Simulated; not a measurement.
Correlation energies from several functionals, in hartree. Species: S5+ [Ne] 3s1; Cr [Ar] 3d5 4s1; Hs+ [Rn] 5f14 6d5 7s2; Cl7+ [Ne]. Method: non-relativistic Kohn-Sham, exchange-only PBE, spin-polarised, spherical densities, point nucleus; computed with a radial shooting solver on a logarithmic mesh with Libxc functionals. Every spin shell is full or empty, so the densities are truly spherical. Functionals are evaluated on that one density, not self-consistently.

PW92: S5+ -0.96186; Cr -1.9346; Hs+ -11.617; Cl7+ -0.94701
Chachiyo: S5+ -0.94660; Cr -1.8980; Hs+ -11.498; Cl7+ -0.93321
PBEsol: S5+ -0.48963; Cr -1.1332; Hs+ -7.8072; Cl7+ -0.47896
P86: S5+ -0.47405; Cr -1.1147; Hs+ -7.8544; Cl7+ -0.47881
AM05: S5+ -0.86886; Cr -1.7728; Hs+ -11.019; Cl7+ -0.85620
OP (B88): S5+ -0.45989; Cr -0.96557; Hs+ -5.8492; Cl7+ -0.45525
revTPSS: S5+ -0.42271; Cr -0.99982; Hs+ -7.0630; Cl7+ -0.41627
r2SCAN: S5+ -0.41538; Cr -0.99912; Hs+ -7.0912; Cl7+ -0.39676
B95: S5+ -0.51132; Cr -1.1518; Hs+ -8.7935; Cl7+ -0.51036

Run times: 4 timed runs behind this took 0.14 to 0.51 s of wall time each, on one thread (processor not recorded).
